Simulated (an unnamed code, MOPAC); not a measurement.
One group Y is varied and pulled off as a radical: Y-Sb(OH)2. Isolated molecules, 0 K electronic values unless said otherwise. Each species was relaxed from one start; no search for lower structures was made at this level. In the def2 sets, heavy atoms carry core potentials. Strings in code marks are SMILES.

Quantity: electronic energy of isomers of C4H11O2Sb relative to `C[C](C)(C)[Sb]([OH])[OH]`, in kcal/mol. Semi-empirical values (MOPAC) are differences of heats of formation.

Level 1: CAM-B3LYP-D3(BJ)/def2-TZVP // B3LYP-D3(BJ)/def2-SVP (unnamed code)
Level 2: PBE-D3(BJ)/def2-TZVP // B3LYP-D3(BJ)/def2-SVP (unnamed code)
Level 3: PBE0-D3(BJ)/def2-TZVP // B3LYP-D3(BJ)/def2-SVP (unnamed code)
Level 4: PM7 // B3LYP-D3(BJ)/def2-SVP (MOPAC)

```csv
species,level 2,level 3,level 4
`CCC[CH2][Sb]([OH])[OH]`,1.80,1.46,-15.9
```

What does level 1 give for each?


- `CCC[CH2][Sb]([OH])[OH]`: 1.10
